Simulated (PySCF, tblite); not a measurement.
Isomers of C5H8NO2 (doublet state), one GFN2-xTB conformer each. Single-point energies are computed at B3LYP/pcH-1 (PySCF, gas phase, no added dispersion term), electronic only. GFN2-xTB treats the open shell by occupation alone, and not every SCF solution was tested for stability.

```csv
SMILES,GFN2-xTB relative energy (kJ/mol)
CNC(=O)[C@H]1[CH]OC1,82.5
CO[C@@H]1[CH][C@H]1C(N)=O,162.2
C[N]C(=O)[C@H](C)C=O,64.9
NC(=O)[C@@H]1C[CH]OC1,0.0
[CH2]NC(=O)C1COC1,74.9
```

Conformers: `[CH3:1][NH:2][C:3](=[O:4])[C@H:5]1[CH:6][O:7][CH2:8]1` (doublet state) with C1–N2–C3–O4 -1°, N2–C3–C5–C6 -9°; `[CH3:1][O:2][C@@H:3]1[CH:4][C@H:5]1[C:6]([NH2:7])=[O:8]` (doublet state) with C1–O2–C3–C4 168°, C4–C5–C6–N7 -131°, C5–C6–N7–H 10° and 176°; `[CH3:1][N:2][C:3](=[O:4])[C@H:5]([CH3:6])[CH:7]=[O:8]` (doublet state) with C1–N2–C3–O4 -176°, N2–C3–C5–C6 52°, C3–C5–C7–O8 100°; `[NH2:1][C:2](=[O:3])[C@@H:4]1[CH2:5][CH:6][O:7][CH2:8]1` (doublet state) with H–N1–C2–O3 177° and 2°, N1–C2–C4–C5 48°, C2–C4–C5–C6 -89°, C4–C5–C6–O7 -25°, C5–C6–O7–C8 9°, C6–O7–C8–C4 12°; `[CH2:1][NH:2][C:3](=[O:4])[CH:5]1[CH2:6][O:7][CH2:8]1` (doublet state) with H–C1–N2–C3 180° and 0°, C1–N2–C3–O4 0°, N2–C3–C5–C6 47°, C3–C5–C6–O7 -102°, C5–C6–O7–C8 -13°, C6–O7–C8–C5 13°, C3–C5–C8–O7 102°.

Question: What does B3LYP/pcH-1 give for the same structures?

Answer: 
| SMILES | B3LYP/pcH-1 E (Eh) | B3LYP/pcH-1 (kJ/mol) | GFN2-xTB (kJ/mol) | point group |
| --- | --- | --- | --- | --- |
| NC(=O)[C@@H]1C[CH]OC1 | -400.52685 | 0.0 | 0.0 | C1 |
| [CH2]NC(=O)C1COC1 | -400.49003 | 96.7 | 74.9 | Cs |
| CNC(=O)[C@H]1[CH]OC1 | -400.48975 | 97.4 | 82.5 | C1 |
| C[N]C(=O)[C@H](C)C=O | -400.47950 | 124.3 | 64.9 | C1 |
| CO[C@@H]1[CH][C@H]1C(N)=O | -400.46943 | 150.8 | 162.2 | C1 |

Both levels put the same isomer lowest; measured from each level's own lowest isomer, the values differ by up to 59.4 kJ/mol (C[N]C(=O)[C@H](C)C=O: 64.9 against 124.3). As drawn, the highest has a three-membered ring, which the lowest lacks. Neighbours under 21 kJ/mol apart ([CH2]NC(=O)C1COC1 and CNC(=O)[C@H]1[CH]OC1) can change places with a better method, another conformer or zero-point energy.

Question: What happens when harmonic zero-point energies from GFN2-xTB frequencies are added?

Answer: 
| SMILES | ZPE (kJ/mol) | electronic (kJ/mol) | with ZPE (kJ/mol) |
| --- | --- | --- | --- |
| NC(=O)[C@@H]1C[CH]OC1 | 329.8 | 0.0 | 0.0 |
| [CH2]NC(=O)C1COC1 | 328.0 | 96.7 | 94.9 |
| CNC(=O)[C@H]1[CH]OC1 | 326.7 | 97.4 | 94.3 |
| C[N]C(=O)[C@H](C)C=O | 319.9 | 124.3 | 114.4 |
| CO[C@@H]1[CH][C@H]1C(N)=O | 321.4 | 150.8 | 142.3 |

The zero-point energies span 9.9 kJ/mol. The lowest isomer stays, but the order above it changes.

Wall-clock times with 16 atoms in the input: PySCF (5 runs), 58 to 88 s each. They ran on one thread of Arm Neoverse V1 or Arm Neoverse V2. The hosts were shared with other jobs.
